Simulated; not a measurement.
Consider the ligand exchange at a Zn–O bond: `C#C[O][Zn][CH3]` + `[SiH3]S` → `[CH3][Zn][S][SiH3]` + `C#CO`.

Program: an electronic-structure code. Geometries: PBE0-D4/def2-TZVP. ΔE: electronic, gas phase. CCSD(T)/CBS is the MP2 limit (def2-TZVPP, def2-QZVPP) plus CCSD(T) − MP2 in def2-TZVPP, frozen cores. This one scheme is used for every species. Functionals use def2-TZVPP. Scalar relativity is left out up to krypton. Each species was taken in one conformer, which may not be the lowest.

Task: Is it downhill or uphill in electronic energy at CCSD(T)/CBS, and by how much? (Estimate.)

Result: the program gave: Downhill: ΔE = -6.3 kcal/mol.

Task: What do these levels give: LDA (SPW92), BLYP-D4, B97M-V, B2PLYP, PBE0, MP2/def2-SVP, CCSD/def2-SVP, MP2/def2-TZVPP, CCSD(T)/def2-TZVPP, MP2/def2-QZVPP, MP2/CBS(def2), CCSD/CBS(def2)? (Best estimate.)

Result: the program gave: LDA (SPW92) -6.5, BLYP-D4 -4.0, B97M-V -5.3, B2PLYP -4.3, PBE0 -6.7, MP2/def2-SVP -2.9, CCSD/def2-SVP -2.6, MP2/def2-TZVPP -5.6, CCSD(T)/def2-TZVPP -4.8, MP2/def2-QZVPP -6.2, MP2/CBS(def2) -7.0, CCSD/CBS(def2) -6.0 kcal/mol.

Largest T1 diagnostic among the species: 0.016.

Leaving LDA and LC-ωPBE aside and taking each functional with its dispersion term where it has one, the values, not all of them listed here, spread over 3.2 kcal/mol, from HSE06-D4 to BLYP-D4. At CCSD(T), def2-SVP lies +3.6 kcal/mol from the extrapolated value and def2-TZVPP +1.5 kcal/mol.

Wall times of runs on species here (5 to 10 atoms): CCSD(T)/def2-SVP single point (2 runs), 0.3 to 0.45 s each on 2 to 4 threads; PBE0-D4/def2-TZVP vibrational analysis (4 runs), 10 s to 1.7 min each on 2 to 4 threads, plus one NVIDIA H100 GPU for one of the runs. They ran on various AMD EPYC, Arm Neoverse and Intel Xeon processors (where recorded). Some hosts and some GPUs were shared, so the times are rough. The program was a development build.
